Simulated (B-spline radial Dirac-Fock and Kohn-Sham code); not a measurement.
# Auger decay of the 3p1/2 hole in No²⁺

System: the No²⁺ ion in the configuration [Rn] 5f14.

These are calculated numbers from an atomic code on a B-spline grid; the model is independent-particle rates on relativistic LDA orbitals of the hole state (multipoles up to L = 3, Coulomb Auger matrix elements, transition energies from Dirac-Fock). Kinetic energies are configuration averages from the vacuum level; the two-hole energies are estimated from single-hole states.

```tsv
transition	kinetic energy (eV)	width (meV)	share (%)
M2-M4N1	29.94	818	4.9
M2-M4N2	237.6	862	5.1
M2-M3N4	308.6	209	1.2
M2-M3N5	384.7	340	2.0
M2-M5N2	522.7	970	5.8
M2-M4N3	665.6	397	2.4
M2-M3N6	810.6	456	2.7
M2-M3N7	832.7	344	2.1
M2-M4N4	990.5	274	1.6
M2-M4N5	1064.0	572	3.4
M2-M4N6	1494.0	2660	15.9
M2-M4N7	1512.6	4240	25.3
M2-M4O1	1667.2	218	1.3
M2-M4O6	2164.0	247	1.5
M2-M4O7	2166.3	403	2.4
M2-N2N5	4208.4	259	1.5
```

Coster-Kronig rates are the weakest part of this model and often come out 1.5 to 2.5 times too large. The listed channels hold 79 % of the non-radiative rate. Summed by principal shells, of 16.7 eV in all: MMN 75.8 %, MMO 11.5 %, MNN 8.5 %, MNO 2.9 %, MMP 0.8 %, MNP 0.3 %.
